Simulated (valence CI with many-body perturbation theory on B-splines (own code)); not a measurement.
## Rg29+: electric-dipole lines

Computed by valence CI with perturbative core correlation (CI+MBPT): four valence electrons over a frozen Dirac-Fock core [Xe] 4f14 5d10, a basis of 8 s, 8 p, 9 d, 9 f, 6 g, 3 h, 2 i functions for each j, with the one-electron correlation potential Σ1, the two-electron term Σ2, the three-electron term Σ3, Breit, model QED; selected CI, second order for the rest, scaled by the run's own slope (own B-spline code, finite nucleus).

The last digits are not significant, and no measured levels were compared; by estimate large intervals hold to a few tenths of a per cent, small ones and those within an open d or f shell to about a per cent. Core correlation moves these levels by up to 21000 cm⁻¹, and in measured spectra 5 to 20 % of such shifts remained as error; rates that hang on mixing are uncertain with them. The start configuration was taken from a lighter ion of the sequence.

Lines 151 to 189 of 189 in falling wavelength, among levels below 18.841 eV, chosen from the strongest by gf and those to the six lowest levels. Wavelengths and rates use the calculated energies. Electric multipoles are in the length gauge, E1 and E2 with the static RPA response of the core. Weak lines are less certain than strong ones. Lines between different terms over intervals too small for the method are left out, as are lines whose strength nearly cancels. Where a level lies close to another of its J and parity, the split of strength between their lines is uncertain. The highest levels of a list are the least certain.

Levels are named by their leading jj configuration (3d3/2^4 stands for four electrons in 3d with j = 3/2), which in mixed levels can hold well under half, so a name can repeat and another be missing. Letters in brackets count levels of one name in rising energy.

```tsv
λ vac (nm)	Upper	Lower	A (s⁻¹)	S (a.u.)
123.4	(5f5/2^2 5f7/2^2) J=4 [a]	(5f5/2^3 6s) J=5	2.95e+02	2.47e-06
122.8	(5f5/2^2 5f7/2^2) J=5 [a]	(5f5/2^3 6s) J=5	9.96e+02	1.00e-05
122.7	(5f5/2^2 5f7/2 6s) J=4 [b]	(5f5/2^3 5f7/2) J=5 [a]	6.44e+02	5.28e-06
118.2	(5f5/2^2 5f7/2 6s) J=1 [b]	(5f5/2^4) J=0	5.66e+02	1.38e-06
117.8	(5f5/2^2 6s^2) J=4	(5f5/2^3 6s) J=4	2.15e+04	1.56e-04
117.1	(5f5/2^3 5f7/2) J=5 [c]	(5f5/2^3 6s) J=4	2.85e+02	2.49e-06
117.0	(5f5/2^2 5f7/2 6s) J=4 [c]	(5f5/2^3 5f7/2) J=5 [a]	1.61e+00	1.15e-08
116.1	(5f5/2^2 5f7/2 6s) J=5 [c]	(5f5/2^3 5f7/2) J=4 [a]	5.26e+03	4.48e-05
115.0	(5f5/2^3 5f7/2) J=3 [c]	(5f5/2^3 6s) J=4	7.97e+01	4.18e-07
110.5	(5f5/2^3 6s) J=3	(5f5/2^4) J=4	2.04e+00	9.52e-09
107.8	(5f5/2^2 5f7/2^2) J=4 [b]	(5f5/2^3 6s) J=5	2.41e+03	1.34e-05
107.3	(5f5/2^2 5f7/2^2) J=4 [a]	(5f5/2^3 6s) J=4	1.10e+02	6.02e-07
106.8	(5f5/2^2 5f7/2^2) J=5 [a]	(5f5/2^3 6s) J=4	1.63e+03	1.08e-05
105.0	(5f5/2^2 5f7/2^2) J=3	(5f5/2^3 6s) J=4	9.15e+01	3.65e-07
104.5	(5f5/2^2 5f7/2^2) J=5 [b]	(5f5/2^3 6s) J=5	1.58e+04	9.79e-05
102.4	(5f5/2^2 5f7/2^2) J=6 [b]	(5f5/2^3 6s) J=5	2.02e+03	1.39e-05
101.7	(5f5/2^2 5f7/2 6s) J=6 [c]	(5f5/2^3 5f7/2) J=5 [a]	1.14e+04	7.68e-05
101.5	(5f5/2^2 5f7/2 6s) J=2 [a]	(5f5/2^4) J=2	1.36e+02	3.52e-07
101.2	(5f5/2^2 5f7/2 6s) J=5 [c]	(5f5/2^3 5f7/2) J=5 [a]	4.80e+03	2.70e-05
100.6	(5f5/2^2 5f7/2 6s) J=3 [a]	(5f5/2^4) J=2	3.14e+03	1.11e-05
97.05	(5f5/2^2 5f7/2 6s) J=5 [a]	(5f5/2^4) J=4	1.60e+03	7.96e-06
95.31	(5f5/2^2 5f7/2^2) J=4 [b]	(5f5/2^3 6s) J=4	1.50e+03	5.76e-06
92.71	(5f5/2^2 5f7/2^2) J=5 [b]	(5f5/2^3 6s) J=4	8.51e+01	3.68e-07
91.18	(5f5/2^2 5f7/2 6s) J=1 [a]	(5f5/2^4) J=2	2.67e+04	3.00e-05
89.51	(5f5/2^2 5f7/2 6s) J=2 [b]	(5f5/2^4) J=2	6.18e+04	1.09e-04
87.87	(5f5/2^2 5f7/2 6s) J=3 [b]	(5f5/2^4) J=2	2.73e+04	6.39e-05
87.01	(5f5/2^2 5f7/2 6s) J=4 [a]	(5f5/2^4) J=4	1.32e+04	3.86e-05
83.76	(5f5/2^2 5f7/2 6s) J=3 [a]	(5f5/2^4) J=4	3.92e+04	7.96e-05
82.85	(5f5/2^2 5f7/2 6s) J=5 [b]	(5f5/2^4) J=4	1.44e+04	4.46e-05
82.81	(5f5/2^2 5f7/2 6s) J=3 [c]	(5f5/2^4) J=2	1.28e+04	2.51e-05
80.46	(5f5/2^2 5f7/2 6s) J=2 [c]	(5f5/2^4) J=2	6.82e+02	8.76e-07
79.09	(5f5/2^2 5f7/2 6s) J=1 [b]	(5f5/2^4) J=2	9.48e+04	6.94e-05
76.06	(5f5/2^2 5f7/2 6s) J=4 [b]	(5f5/2^4) J=4	1.48e+05	2.90e-04
75.98	(5f5/2^2 5f7/2 6s) J=3 [d]	(5f5/2^4) J=2	3.77e+04	5.71e-05
74.73	(5f5/2^2 5f7/2 6s) J=3 [b]	(5f5/2^4) J=4	9.68e+04	1.40e-04
73.84	(5f5/2^2 5f7/2 6s) J=4 [c]	(5f5/2^4) J=4	3.73e+04	6.66e-05
71.04	(5f5/2^2 5f7/2 6s) J=3 [c]	(5f5/2^4) J=4	9.09e+04	1.13e-04
67.24	(5f5/2^2 5f7/2 6s) J=5 [c]	(5f5/2^4) J=4	3.11e+04	5.13e-05
65.96	(5f5/2^2 5f7/2 6s) J=3 [d]	(5f5/2^4) J=4	3.30e+03	3.27e-06
```

Time and hardware: the run behind this took 7.8 min (wall time) on one thread of Intel Xeon at 2.3 GHz. The host was shared with other jobs.
